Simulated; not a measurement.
`C[B](F)[SbH][Cl]` + HI → `CB(F)I` + `[Cl][SbH2]` at 600 K and 1 bar (cleavage of the B–Sb bond).

Program: an electronic-structure code. Geometries: PBE0-D4/def2-TZVP. ΔE: electronic, gas phase. CCSD(T)/CBS is the MP2 limit (def2-TZVPP, def2-QZVPP) plus CCSD(T) − MP2 in def2-TZVPP, frozen cores. Elements past krypton have def2 core potentials. For I, Sb outer-core shells are correlated without core-valence functions, which leaves a few kJ/mol of doubt a bond. Each species was taken in one conformer, which may not be the lowest.

```csv
species,CCSD(T)/CBS energy (Eh),H − E (kJ/mol),S (J/(mol·K))
`C[B](F)[SbH][Cl]`,-864.93191,196.1,478.2
HI,-298.03592,31.6,227.0
`CB(F)I`,-461.98270,158.3,395.0
`[Cl][SbH2]`,-701.00845,67.5,318.9
```

H − E and S are ideal-gas, rigid-rotor, harmonic terms from PBE0-D4/def2-TZVP, for one conformer and one mirror image of each species. 1 Eh = 2625.50 kJ/mol, R = 8.31446 J/(mol·K).

Question: By hand: ΔE, ΔH, ΔS and ΔG.

Answer: ΔE = (-461.98270) + (-701.00845) − (-864.93191) − (-298.03592) = -0.02332 Eh = -61.2 kJ/mol. Δ(H − E) = 158.3 + 67.5 − 196.1 − 31.6 = -1.9, so ΔH = -63.1 kJ/mol. ΔS = 395.0 + 318.9 − 478.2 − 227.0 = 8.7 J/(mol·K). ΔG = -63.1 − 600 × (8.7)/1000 = -68.3 kJ/mol.

Question: By hand: the equilibrium constant, and the temperature at which ΔG would vanish if ΔH and ΔS stayed fixed.

Answer: log₁₀ K = −ΔG/(RT ln 10) = 5.9. ΔH and −TΔS have one sign here, so there is no such temperature.

The number of gas molecules stays the same, so ΔS is small and ΔH decides. A doubt of 5 kJ/mol in ΔE shifts log₁₀ K by 0.4 here. Other conformers and mirror images would add mixing entropy, several J/(mol·K) or more a flexible species. Modes under 60 cm⁻¹, often nearly free rotors, make the harmonic entropy too high. These are equilibria of isolated gas molecules and say nothing of rates. Largest T1 diagnostic: 0.013 (customary marks: 0.02 for closed shells, 0.045 for open ones).

ΔS is within the doubt of such terms, so its sign, and with it that verdict, could turn.

Wall-clock times of runs on species here (2 to 9 atoms): PBE0-D4/def2-TZVPP single point (4 runs), 0.35 to 2.8 s each on 2 to 4 threads; CCSD(T)/def2-QZVPP single point (3 runs), 2.6 to 24 s each on 2 threads, plus one NVIDIA H100 GPU for one of the runs; MP2/def2-QZVPP single point, 15 s on 4 threads; PBE0-D4/def2-TZVP relaxation (4 runs), 2 s to 3.2 min each on 2 to 4 threads. The processor wasn't recorded. Some GPUs were shared, and the program was a development build.
